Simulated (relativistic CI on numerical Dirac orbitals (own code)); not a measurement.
## Inner-shell lines of I XL

These numbers are calculated, not measured: Dirac-Coulomb-Breit CI, orbitals from a KLI potential per configuration, QED by a radiative potential, unscaled Slater integrals (own radial code, finite nucleus).

Configurations in the expansion (outside the closed core 1s2 2p6): 2s²3s²3p², 2s3s²3p³, 2s3s²3p²4p, 2s3s3p³4p, 2s²3s3p³, 2s3s3p⁴. Levels of other configurations are missing.

The table holds the strongest lines. The upper levels have an inner-shell vacancy. Auger decay, open to those above the ionisation limit, is not computed, and radiative decays to configurations outside the model are missing too. Absolute energies can be off by a few tenths of a per cent, so close lines can change order. LS names give the leading component, which can be well under half, for lower levels too. Brackets number the levels in order of energy.

```csv
λ (Å),Upper,Lower,A (s⁻¹),gA (s⁻¹)
2.67595,2s3s3p⁴ ³D3 [34],2s²3s3p³ ³P°2 [14],5.61e+13,3.93e+14
2.67337,2s3s3p⁴ ³P2 [27],2s²3s3p³ ³D°3 [9],7.52e+13,3.76e+14
2.67294,2s3s²3p³ ³D°3 [20],2s²3s²3p² ³P2 [4],6.66e+13,4.66e+14
2.67209,2s3s²3p³ ³D°1 [17],2s²3s²3p² ¹D2 [3],9.60e+13,2.88e+14
2.63623,2s3s3p⁴ ⁵P3 [26],2s²3s3p³ ⁵S°2 [6],5.46e+13,3.82e+14
2.63186,2s3s²3p³ ³D°3 [20],2s²3s²3p² ¹D2 [3],3.77e+13,2.64e+14
2.63161,2s3s3p⁴ ³P1 [29],2s²3s3p³ ³D°1 [7],1.94e+14,5.83e+14
2.63152,2s3s3p⁴ ¹P1 [37],2s²3s3p³ ¹D°2 [12],1.44e+14,4.32e+14
2.63029,2s3s²3p³ ³D°1 [17],2s²3s²3p² ³P0 [1],1.24e+14,3.72e+14
2.63013,2s3s²3p³ ³S°1 [19],2s²3s²3p² ³P1 [2],1.50e+14,4.51e+14
2.62947,2s3s²3p³ ¹D°2 [21],2s²3s²3p² ¹D2 [3],1.60e+14,7.98e+14
2.62885,2s3s3p⁴ ³D3 [34],2s²3s3p³ ³D°3 [9],1.03e+14,7.22e+14
2.62836,2s3s3p⁴ ³P2 [27],2s²3s3p³ ⁵S°2 [6],1.39e+14,6.97e+14
2.62805,2s3s3p⁴ ⁵P2 [32],2s²3s3p³ ³D°2 [8],1.01e+14,5.05e+14
2.62768,2s3s²3p³ ³P°2 [24],2s²3s²3p² ³P2 [4],1.06e+14,5.28e+14
2.62563,2s3s²3p³ ¹P°1 [25],2s²3s²3p² ³P2 [4],1.52e+14,4.56e+14
2.62406,2s3s3p⁴ ³S1 [40],2s²3s3p³ ³P°2 [14],1.51e+14,4.52e+14
2.6225,2s3s3p⁴ ³D2 [35],2s²3s3p³ ³D°3 [9],1.06e+14,5.32e+14
2.62152,2s3s3p⁴ ³S1 [28],2s²3s3p³ ⁵S°2 [6],8.97e+13,2.69e+14
2.06477,2s3s²3p²4p ¹F°3 [62],2s²3s²3p² ¹D2 [3],5.20e+13,3.64e+14
```

Cost: the calculation behind this needed 0.58 s on one thread (processor not recorded).
